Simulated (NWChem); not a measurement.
System meant: AlH$_{4}$O$_{3}$Cl; SMILES of its parts O.[OH][Al]([OH])[Cl]

Input file for NWChem:

```
start job
memory heap 200 mb stack 900 mb global 1100 mb
geometry units angstroms noautoz
  Al     0.041030    -0.233338    -0.195868
  Cl     0.207647     1.890416    -0.174075
  O      1.490762    -1.179194    -0.021579
  H      2.358738    -0.896442    -0.343244
  O     -1.317654    -0.952175    -1.007686
  H     -1.731840    -0.575889    -1.797364
  O     -0.610682    -1.000899     1.508964
  H      0.129243    -1.634736     1.658576
  H     -1.364495    -1.526180     1.153895
end
basis spherical
  Al library def2-svp
  Cl library def2-svp
  O library def2-svp
  H library def2-svp
end
dft
  odft
  mult 2
  xc pbe0
  iterations 150
  mulliken
end
task dft energy
```

End of the output:

```
 ==============================================================================
                                 internuclear angles
 ------------------------------------------------------------------------------
        center 1       |       center 2       |       center 3       |  degrees
 ------------------------------------------------------------------------------
    2 Cl               |   1 Al               |   3 O                |   118.41
    2 Cl               |   1 Al               |   5 O                |   118.56
    2 Cl               |   1 Al               |   7 O                |   113.79
    3 O                |   1 Al               |   5 O                |   118.25
    3 O                |   1 Al               |   7 O                |    88.70
    5 O                |   1 Al               |   7 O                |    89.11
    1 Al               |   3 O                |   4 H                |   123.72
    1 Al               |   5 O                |   6 H                |   123.69
    1 Al               |   7 O                |   8 H                |    97.64
    1 Al               |   7 O                |   9 H                |    98.53
    8 H                |   7 O                |   9 H                |   106.63
 ------------------------------------------------------------------------------
                            number of included internuclear angles:         11
 ==============================================================================

 Summary of "ao basis" -> "" (spherical)
 ------------------------------------------------------------------------------
       Tag                 Description            Shells   Functions and Types
 ---------------- ------------------------------  ------  ---------------------
 Al                         def2-svp                 8       18   4s3p1d
 Cl                         def2-svp                 8       18   4s3p1d
 O                          def2-svp                 6       14   3s2p1d
 H                          def2-svp                 3        5   2s1p

                                 NWChem DFT Module
                                 -----------------

 Summary of "ao basis" -> "ao basis" (spherical)
 ------------------------------------------------------------------------------
       Tag                 Description            Shells   Functions and Types
 ---------------- ------------------------------  ------  ---------------------
 Al                         def2-svp                 8       18   4s3p1d
 Cl                         def2-svp                 8       18   4s3p1d
 O                          def2-svp                 6       14   3s2p1d
 H                          def2-svp                 3        5   2s1p

  number of electrons :                   58
  multiplicity        :                    2
 ------------------------------------------------------------------------
  no. of electrons and multiplicity not compatible                  58
 ------------------------------------------------------------------------
 ------------------------------------------------------------------------
  current input line :
    27: task dft energy
 ------------------------------------------------------------------------
 ------------------------------------------------------------------------
 There is an error in the input file
 ------------------------------------------------------------------------
 For more information see the NWChem manual at https://nwchemgit.github.io

0: no. of electrons and multiplicity not compatible:Received an Error in Communication
```

What is wrong, and how is it mended?

The input was rejected before any calculation. Cause: the multiplicity doesn't fit the number of electrons (an even count wants an odd multiplicity, and the reverse). This input runs:
```
start job
memory heap 200 mb stack 900 mb global 1100 mb
geometry units angstroms noautoz
  Al     0.041030    -0.233338    -0.195868
  Cl     0.207647     1.890416    -0.174075
  O      1.490762    -1.179194    -0.021579
  H      2.358738    -0.896442    -0.343244
  O     -1.317654    -0.952175    -1.007686
  H     -1.731840    -0.575889    -1.797364
  O     -0.610682    -1.000899     1.508964
  H      0.129243    -1.634736     1.658576
  H     -1.364495    -1.526180     1.153895
end
basis spherical
  Al library def2-svp
  Cl library def2-svp
  O library def2-svp
  H library def2-svp
end
dft
  xc pbe0
  iterations 150
  mulliken
end
task dft energy
```
It converges to -930.02361 Ha (PBE0/def2-SVP).
